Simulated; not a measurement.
The numbers below are computed, except where a source is named.
Species: the vanadium ion V5+. Configuration: [Ar]. Level of theory: non-relativistic Kohn-Sham, PBE, spin-unpolarised, spherical densities, point nucleus (a radial shooting solver on a logarithmic mesh with Libxc functionals).

Normalised radial functions P(r) = r R(r), r in bohr:

r	1s
0.006029	1.1346
0.006853	1.2653
0.007788	1.4075
0.008852	1.5611
0.01006	1.7256
0.01143	1.9004
0.013	2.0838
0.01477	2.2739
0.01679	2.4677
0.01908	2.6612
0.02169	2.8496
0.02465	3.0268
0.02801	3.1857
0.03184	3.3184
0.03618	3.4162
0.04113	3.4704
0.04637	3.4742
0.0527	3.4215
0.0599	3.3056
0.06808	3.1249
0.07737	2.8824
0.08794	2.5859
0.09995	2.2481
0.1136	1.8863
0.1291	1.5206
0.1467	1.1715
0.1668	0.8575
0.1895	0.5924
0.2154	0.3833
0.2448	0.2303
0.2783	0.1273
0.3163	0.0640
0.3566	0.0305
0.4053	0.0123
0.4606	0.0043
0.5236	0.0013
0.595	0.0003
0.6763	0.0001
0.7686	0.0000
0.8736	0.0000
0.9929	0.0000
1.128	0.0000
1.283	0.0000
1.458	0.0000
1.657	0.0000
1.883	0.0000
2.14	0.0000
2.432	0.0000
2.743	0.0000
3.117	0.0000
3.543	0.0000
4.026	0.0000
4.576	0.0000
5.201	0.0000
5.911	0.0000
6.719	0.0000

1s: eigenvalue -5405.6 eV, 0 radial nodes, <r> = 0.0671 bohr, 90 % of the charge inside 0.120 bohr.

The run behind this needed 1.7 s of wall time on one thread (processor not recorded).
